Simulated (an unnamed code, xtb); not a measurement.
Breaking the Si4–H5 bond in GaH5Si (SMILES [SiH3][GaH2]) (multiplicity 1 held, fragments rigid). Energies count from the point at 1.488 Å.
Geometry at that point (charge 0, multiplicity 1):
```xyz
7

Ga     0.02140    -0.38021    -0.73001
H     -1.28898    -0.51608    -1.59459
H      1.35851    -0.96272    -1.32506
Si    -0.03928     0.73300     1.42129
H     -0.04851     2.20437     1.20142
H      1.13421     0.41106     2.27101
H     -1.26893     0.38792     2.17939
```

```tsv
level	energy at R = 4.761 Å (kcal/mol)	cost
GFN2-xTB	92.46	-
R-HF/def2-SVP	164.88	-
U-HF/def2-SVP	69.39	-
R-MP2/def2-SVP	116.13	-
U-MP2/def2-SVP	82.89	-
R-SCS-MP2/def2-SVP	107.64	-
U-SCS-MP2/def2-SVP	85.43	-
R-CCSD/def2-SVP	94.65	-
U-CCSD/def2-SVP	85.14	-
R-CCSD(T)/def2-SVP	75.34	-
U-CCSD(T)/def2-SVP	85.24	-
R-CCSDT/def2-SVP	85.60	-
R-CCSDT(Q)/def2-SVP	84.66	-
CASSCF(2,2)/def2-SVP	79.53	-
SC-NEVPT2 on CASSCF(2,2)/def2-SVP	82.31	×1
FIC-NEVPT4(SD) on CASSCF(2,2)/def2-SVP	84.73	×1
FIC-MRCISD on CASSCF(2,2)/def2-SVP	85.11	-
FIC-MRCISD+Q on CASSCF(2,2)/def2-SVP	85.41	×1
```

The rows run from 69.39 (U-HF/def2-SVP) to 164.88 kcal/mol (R-HF/def2-SVP). In def2-SVP the value moves R-HF 164.88, R-MP2 116.13, R-CCSD 94.65, R-CCSD(T) 75.34, a shift of -89.54 from R-HF to R-CCSD(T). At this stretch R-CCSD ends too high and R-CCSD(T) too low, beside 84.66 from R-CCSDT(Q) and 85.41 from FIC-MRCISD+Q: both values show the failure of these methods on a closed-shell reference, not the bond's true energy.

R- and RO- levels are restricted; in cc, def2 and unpolarised 6-31G sets they are followed outwards from rest. Unrestricted levels (U-) break spin symmetry where that is lower. Active spaces are followed from a long bond inwards. Levels need not reach the same state.

Correlated levels freeze the cores. Filled d and f shells under p-block atoms count as core.

Doubts at one or more of the structures used: a restricted determinant that unrestricted orbitals would lower (R-HF/def2-SVP, R-MP2/def2-SVP, R-SCS-MP2/def2-SVP, R-CCSD/def2-SVP, R-CCSD(T)/def2-SVP, R-CCSDT/def2-SVP, R-CCSDT(Q)/def2-SVP); a spin-contaminated determinant (U-HF/def2-SVP, U-MP2/def2-SVP, U-SCS-MP2/def2-SVP, U-CCSD/def2-SVP, U-CCSD(T)/def2-SVP); other coupled-cluster roots lie near (R-CCSD/def2-SVP, R-CCSD(T)/def2-SVP, R-CCSDT/def2-SVP, R-CCSDT(Q)/def2-SVP); T1 above 0.05 (R-CCSD/def2-SVP, R-CCSD(T)/def2-SVP, R-CCSDT/def2-SVP, R-CCSDT(Q)/def2-SVP).

Programs: the unnamed code with Gaussian orbitals; xtb for the GFN methods. Each number belongs to the level named beside it. The GFN methods have no spin term and hold the electronic entropy of 300 K.

Costs are rough ratios of core time to FIC-NEVPT4(SD) on CASSCF(2,2)/def2-SVP (about 7 s over the structures, on one shared machine); a dash marks a level with no comparable run of its own.
